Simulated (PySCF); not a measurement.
C4H9FSi, singlet, at a GFN2-xTB geometry; PBE/6-31G, IEF-PCM(toluene) in PySCF.

PySCF was given this input:
```python
from pyscf import gto, scf, dft, solvent

mol = gto.M(
    atom='''
C     2.46664021   -0.16478511   -0.42962223
C     1.24869479   -0.18616242   -0.95009137
Si   -0.33788946    0.02064598    0.04511164
C    -1.29059411    1.58853497   -0.44174218
C    -1.42300765   -1.53598480   -0.00354847
F     0.11093650    0.21948288    1.59853528
H     2.62189235   -0.02315553    0.62717503
H     3.35758967   -0.28633937   -1.02713177
H     1.15057399   -0.33193249   -2.01914825
H    -2.16627668    1.72350182    0.18672104
H    -1.62860324    1.54843495   -1.47233563
H    -0.66942129    2.47296153   -0.33295534
H    -2.29949663   -1.42004657    0.62758339
H    -1.76849378   -1.75251706   -1.00939844
H    -0.87613997   -2.40491284    0.35113503
''',
    basis='6-31g',
    verbose=4,
)

mf = dft.RKS(mol)
mf.xc = 'pbe'
mf = mf.PCM()
mf.with_solvent.method = 'IEF-PCM'
mf.with_solvent.eps = 2.3741
mf.with_solvent.lebedev_order = 41
mf.kernel()
```

What the program printed (banner, timings and long lists left out):

```
PySCF version 2.14.0

[INPUT] verbose = 4
[INPUT] num. atoms = 15
[INPUT] num. electrons = 56
[INPUT] charge = 0
[INPUT] spin (= nelec alpha-beta = 2S) = 0
[INPUT] symmetry False subgroup None
[INPUT] Mole.unit = angstrom
[INPUT] Symbol           X                Y                Z      unit          X                Y                Z       unit  Magmom
[INPUT]  1 C      2.466640210000  -0.164785110000  -0.429622230000 AA    4.661274444740  -0.311398727306  -0.811868351725 Bohr   0.0
[INPUT]  2 C      1.248694790000  -0.186162420000  -0.950091370000 AA    2.359691166271  -0.351795988486  -1.795412482613 Bohr   0.0
[INPUT]  3 Si    -0.337889460000   0.020645980000   0.045111640000 AA   -0.638518539777   0.039015247773   0.085248644630 Bohr   0.0
[INPUT]  4 C     -1.290594110000   1.588534970000  -0.441742180000 AA   -2.438869405877   3.001896032594  -0.834771737868 Bohr   0.0
[INPUT]  5 C     -1.423007650000  -1.535984800000  -0.003548470000 AA   -2.689094731661  -2.902590603495  -0.006705636461 Bohr   0.0
[INPUT]  6 F      0.110936500000   0.219482880000   1.598535280000 AA    0.209639602218   0.414762532231   3.020793879655 Bohr   0.0
[INPUT]  7 H      2.621892350000  -0.023155530000   0.627175030000 AA    4.954658469592  -0.043757609969   1.185189038866 Bohr   0.0
[INPUT]  8 H      3.357589670000  -0.286339370000  -1.027131770000 AA    6.344924914969  -0.541102987981  -1.940997739140 Bohr   0.0
[INPUT]  9 H      1.150573990000  -0.331932490000  -2.019148250000 AA    2.174269727148  -0.627261497945  -3.815637197395 Bohr   0.0
[INPUT] 10 H     -2.166276680000   1.723501820000   0.186721040000 AA   -4.093669635232   3.256946414989   0.352851627294 Bohr   0.0
[INPUT] 11 H     -1.628603240000   1.548434950000  -1.472335630000 AA   -3.077614089179   2.926117977205  -2.782311104139 Bohr   0.0
[INPUT] 12 H     -0.669421290000   2.472961530000  -0.332955340000 AA   -1.265022900053   4.673220008285  -0.629194404311 Bohr   0.0
[INPUT] 13 H     -2.299496630000  -1.420046570000   0.627583390000 AA   -4.345418855060  -2.683499101428   1.185960727426 Bohr   0.0
[INPUT] 14 H     -1.768493780000  -1.752517060000  -1.009398440000 AA   -3.341968897197  -3.311777272028  -1.907486602163 Bohr   0.0
[INPUT] 15 H     -0.876139970000  -2.404912840000   0.351135030000 AA   -1.655664590085  -4.544626621050   0.663549039441 Bohr   0.0

nuclear repulsion = 302.088310191545
number of shells = 50
number of NR pGTOs = 192
number of NR cGTOs = 76
basis = 6-31g
ecp = {}

******** <class 'pyscf.solvent._attach_solvent.PCMRKS'> ********
method = PCMRKS
initial guess = minao
damping factor = 0
level_shift factor = 0
DIIS = <class 'pyscf.scf.diis.CDIIS'>
diis_start_cycle = 1
diis_space = 8
diis_damp = 0
SCF conv_tol = 1e-09
SCF conv_tol_grad = None
SCF max_cycles = 50
direct_scf = True
direct_scf_tol = 1e-13
XC library pyscf.dft.libxc version 7.1.2
    S. Lehtola, C. Steigemann, M. J. T. Oliveira, and M. A. L. Marques,  SoftwareX 7, 1–5 (2018)
XC functionals = pbe
    J. P. Perdew, K. Burke, and M. Ernzerhof,  Phys. Rev. Lett. 77, 3865 (1996)
    J. P. Perdew, K. Burke, and M. Ernzerhof,  Phys. Rev. Lett. 78, 1396 (1997)
    J. P. Perdew, K. Burke, and M. Ernzerhof,  Phys. Rev. Lett. 77, 3865 (1996)
    J. P. Perdew, K. Burke, and M. Ernzerhof,  Phys. Rev. Lett. 78, 1396 (1997)
radial grids:
    Treutler-Ahlrichs [JCP 102, 346 (1995); DOI:10.1063/1.469408] (M4) radial grids

becke partition: Becke, JCP 88, 2547 (1988); DOI:10.1063/1.454033
pruning grids: <function nwchem_prune>
grids dens level: 3
symmetrized grids: False
atomic radii adjust function: <function treutler_atomic_radii_adjust>
small_rho_cutoff = 0
******** <class 'pyscf.solvent.pcm.PCM'> (In testing) ********

WARN: PCM is an experimental feature. It is still in testing.
Features and APIs may be changed in the future.

lebedev_order = 41 (590 grids per sphere)
eps = 2.3741
frozen = False
Set gradient conv threshold to 3.16228e-05
Initial guess from minao.
tot grids = 178192
PCM E_diel = -0.000241245695233931
Solvent Energy = -0.000241245695233931
init E= -546.86315207306
  HOMO = -0.320074777554035  LUMO = -0.102053843025065  gap/eV = 5.93265
PCM E_diel = -0.00584171914487721
Solvent Energy = -0.00584171914487721
cycle= 1 E= -546.490932608094  delta_E= 0.372  |g|= 0.859  |ddm|=  3.4
  HOMO = -0.152323633302158  LUMO = 0.0309133534368418  gap/eV = 4.98613
PCM E_diel = -0.000350516577267238
Solvent Energy = -0.000350516577267238
cycle= 2 E= -546.249542755656  delta_E= 0.241  |g|= 1.41  |ddm|= 2.26
  HOMO = -0.225689428433209  LUMO = -0.0182183088104306  gap/eV = 5.64558
PCM E_diel = -0.00379925807296675
Solvent Energy = -0.00379925807296675
cycle= 3 E= -546.652873189832  delta_E= -0.403  |g|= 0.215  |ddm|= 1.54
  HOMO = -0.240090664197864  LUMO = -0.0311295590975893  gap/eV = 5.68612
PCM E_diel = -0.00316089547246341
Solvent Energy = -0.00316089547246341
cycle= 4 E= -546.662454031137  delta_E= -0.00958  |g|= 0.0297  |ddm|= 0.225
  HOMO = -0.239876748577835  LUMO = -0.0317635804370993  gap/eV = 5.66305
PCM E_diel = -0.00318925325419392
Solvent Energy = -0.00318925325419392
cycle= 5 E= -546.662495588666  delta_E= -4.16e-05  |g|= 0.0237  |ddm|= 0.0406
  HOMO = -0.239134852246363  LUMO = -0.030760195879163  gap/eV = 5.67016
PCM E_diel = -0.00315542540529793
Solvent Energy = -0.00315542540529793
cycle= 6 E= -546.662655050123  delta_E= -0.000159  |g|= 0.00416  |ddm|= 0.0231
  HOMO = -0.238903027149335  LUMO = -0.030457925354592  gap/eV = 5.67208
PCM E_diel = -0.00316203817641219
Solvent Energy = -0.00316203817641219
cycle= 7 E= -546.662659245908  delta_E= -4.2e-06  |g|= 0.00137  |ddm|= 0.00474
  HOMO = -0.238959422948533  LUMO = -0.0305191700101286  gap/eV = 5.67195
PCM E_diel = -0.00316832520605343
Solvent Energy = -0.00316832520605343
cycle= 8 E= -546.662659676797  delta_E= -4.31e-07  |g|= 0.000137  |ddm|= 0.00162
  HOMO = -0.238949986266377  LUMO = -0.0305106262402079  gap/eV = 5.67192
PCM E_diel = -0.00316787977883646
Solvent Energy = -0.00316787977883646
cycle= 9 E= -546.662659682396  delta_E= -5.6e-09  |g|= 2.9e-05  |ddm|= 0.000247
  HOMO = -0.238954106743139  LUMO = -0.0305146511045833  gap/eV = 5.67193
PCM E_diel = -0.00316800978965678
Solvent Energy = -0.00316800978965678
cycle= 10 E= -546.66265968265  delta_E= -2.54e-10  |g|= 3.28e-06  |ddm|= 4.92e-05
  HOMO = -0.238954012694795  LUMO = -0.0305144091393137  gap/eV = 5.67193
PCM E_diel = -0.00316801292899548
Solvent Energy = -0.00316801292899548
Extra cycle  E= -546.66265968265  delta_E= 2.27e-13  |g|= 4.22e-06  |ddm|= 1.16e-05
converged SCF energy = -546.66265968265
```
